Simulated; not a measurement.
A set of 12 reactions (substitution), with CCSD(T)/CBS values in kJ/mol:

| reaction | ΔE |
| --- | --- |
| `CCC(=O)CC` + NH₃ → `CCC(N)=O` + `CC` | -34.5 |
| `C=CC(F)Cl` + CH₃SH → `C=CSC` + `FCCl` | 12.5 |
| `C=C[Si](N)(Cl)O[SiH3]` + H–F → `C=CF` + `N[SiH](Cl)O[SiH3]` | 88.5 |
| `C=C1[SiH2]C1O` + HBr → `C=C1[SiH2]C1Br` + H₂O | -115.1 |
| `O=C(O[SiH3])[SiH2]F` + H₂S → `O=C(S)O[SiH3]` + `F[SiH3]` | 10.1 |
| `[CH3][AlH][C]#N` + `OC(F)[SiH3]` → `N#COC(F)[SiH3]` + `[CH3][AlH2]` | 181.2 |
| `CCC(=O)CC` + `CCNC` → `CCN(C)C` + `CCC(C)=O` | 20.9 |
| `C=C[CH2][GaH2]` + `N[SiH3]` → `C=CCN[SiH3]` + `[GaH3]` | 80.7 |
| `C=NCN[SiH3]` + H₂S → `[SiH3]NCS` + `C=N` | 9.8 |
| `C=C[CH2][GaH2]` + `BNB` → `BN(B)CC=C` + `[GaH3]` | 74.6 |
| `B[CH](F)[GeH3]` + `BS` → `BS[CH](F)[GeH3]` + BH₃ | 67.1 |
| `BCC(C)=S` + H–F → `CC(=S)CF` + BH₃ | 107.0 |

Gas-phase electronic energies from the program, PBE0-D4/def2-TZVP geometries. CCSD(T)/CBS adds triple-zeta CCSD(T) − MP2 to the extrapolated MP2 energy (def2 sets, frozen cores). This one scheme is used for every species. DFT in def2-TZVPP. B3LYP here is the variant with VWN-RPA as its local correlation; programs differ in this. For Br, Ga, Ge outer-core shells are correlated without core-valence functions, which leaves a few kJ/mol of doubt a bond. Scalar relativity is left out up to krypton. One conformer a species, not always the lowest.

**Question.** Give the mean, mean absolute and largest difference (level minus CCSD(T)/CBS, kJ/mol) for: PBE-D4, r2SCAN-D4, B3LYP-D4, ωB97M-V, B2PLYP, r2SCAN, PBE0, B3LYP, HF/def2-TZVPP, SCS-MP2/def2-TZVPP, CCSD/def2-TZVPP, CCSD(T)/def2-TZVPP, MP2/CBS(def2), CCSD/CBS(def2). (Estimate.)

**Answer.** The program gave:
```tsv
level	mean	mean absolute	largest
PBE-D4	-2.4	11.3	39.6
r2SCAN-D4	-2.1	9.8	26.8
B3LYP-D4	-5.6	10.1	22.8
ωB97M-V	-4.5	6.0	-13.0
B2PLYP	-4.5	7.7	-17.6
r2SCAN	-2.3	10.5	26.9
PBE0	-4.0	9.2	-20.4
B3LYP	-6.7	12.7	-30.6
HF/def2-TZVPP	-15.8	18.1	-41.3
SCS-MP2/def2-TZVPP	-4.3	4.6	-10.4
CCSD/def2-TZVPP	-3.3	5.2	-11.8
CCSD(T)/def2-TZVPP	-1.3	4.0	8.5
MP2/CBS(def2)	1.2	6.9	-18.3
CCSD/CBS(def2)	-2.1	3.1	-15.9
```

The largest T1 diagnostic in the set is 0.023, for `C=C1[SiH2]C1O` (customary mark 0.02).

CCSD(T)/CBS is a level of theory with its own doubt, and the functionals carry their triple-zeta basis error, so these figures describe this set and don't rank the functionals.

Wall-clock times of runs on species here (2 to 16 atoms): PBE-D4/def2-TZVPP single point (42 runs), 0.2 to 9.5 s each on 2 to 4 threads, plus one NVIDIA H100 GPU for 3 of the runs; B3LYP-D4/def2-TZVPP single point (42 runs), 0.25 to 15 s each on 2 to 4 threads, plus one NVIDIA H100 GPU for 3 of the runs; wB97M-V/def2-TZVPP single point (42 runs), 0.55 to 28 s each on 2 to 4 threads, plus one NVIDIA H100 GPU for 3 of the runs; PBE0-D4/def2-TZVP vibrational analysis (33 runs), 0.8 s to 4.2 min each on 2 to 4 threads, plus one NVIDIA H100 GPU for 3 of the runs. They ran on various AMD EPYC, Arm Neoverse and Intel Xeon processors (where recorded). Some hosts and some GPUs were shared, and the program was a development build.
